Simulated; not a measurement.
Reactions of `[CH3][Al]([NH2])[OH]`.

Program: an electronic-structure code. Geometries: PBE0-D4/def2-TZVP. ΔE: electronic, gas phase. CCSD(T)/CBS adds triple-zeta CCSD(T) − MP2 to the extrapolated MP2 energy (def2 sets, frozen cores). This one scheme is used for every species. Functionals use def2-TZVPP. No spin–orbit coupling; open shells (•) take unrestricted orbitals. For Br, Mg outer-core shells are correlated without core-valence functions, which leaves a few kJ/mol of doubt a bond. Scalar relativity is left out up to krypton. Each species was taken in one conformer, which may not be the lowest.

```tsv
reaction	ωB97M-V (kcal/mol)	MP2/CBS(def2) (kcal/mol)
`[CH3][Al]([NH2])[OH]` → `[CH2]` (triplet) + `[NH2][AlH][OH]`	115.3	118.0
`[CH3][Al]([NH2])[OH]` + HBr → `[NH2][Al]([OH])[Br]` + CH₄	-39.0	-41.2
`[CH3][Al]([NH2])[OH]` + `[AlH3]` → `[CH3][Al]([NH2])[AlH2]` + H₂O	34.7	34.3
`[CH3][Al]([NH2])[OH]` + H₂O → `[CH3][Al]([OH])[OH]` + NH₃	-11.9	-11.4
`[CH3][Al]([NH2])[OH]` + NH₃ → `[NH2][Al]([NH2])[OH]` + CH₄	-19.8	-21.0
`[CH3][Al]([NH2])[OH]` + `C=N` → `C=[N][Al]([NH2])[OH]` + CH₄	-14.3	-15.6
`[CH3][Al]([NH2])[OH]` → `[NH2][Al][OH]`• + `[CH3]`•	90.4	89.6
`[CH3][Al]([NH2])[OH]` + `[OH][MgH]` → `C[O][MgH]` + `[NH2][AlH][OH]`	24.3	26.6
`[CH3][Al]([NH2])[OH]` + `C=C[SiH2][SiH2]O` → `[CH3][Al]([OH])[SiH2]O` + `C=C[SiH2]N`	11.5	12.5
`[CH3][Al]([NH2])[OH]` + `C[NH][Al]([OH])[OH]` → `C[N](C)[Al]([OH])[OH]` + `[NH2][AlH][OH]`	17.4	18.1
```

Q: Give the CCSD(T)/CBS values in the same order. (Estimate.)

A: the program gave: 114.6, -39.8, 31.5, -11.2, -20.4, -14.5, 88.0, 24.9, 11.9, 17.6 kcal/mol.

Largest T1 diagnostic: 0.015, for `[NH2][Al][OH]`•.

Wall times of runs on species here (2 to 14 atoms): PBE0-D4/def2-TZVPP single point (23 runs), 0.2 to 6.5 s each; wB97M-V/def2-TZVPP single point (23 runs), 0.55 to 27 s each; PBE0-D4/def2-TZVP relaxation (23 runs), 0.8 to 64 s each; PBE0-D4/def2-TZVP vibrational analysis (19 runs), 0.8 s to 5.3 min each. They ran on 2 to 4 threads of various AMD EPYC, Arm Neoverse and Intel Xeon processors (where recorded). Some hosts were shared with other jobs. The program was a development build.
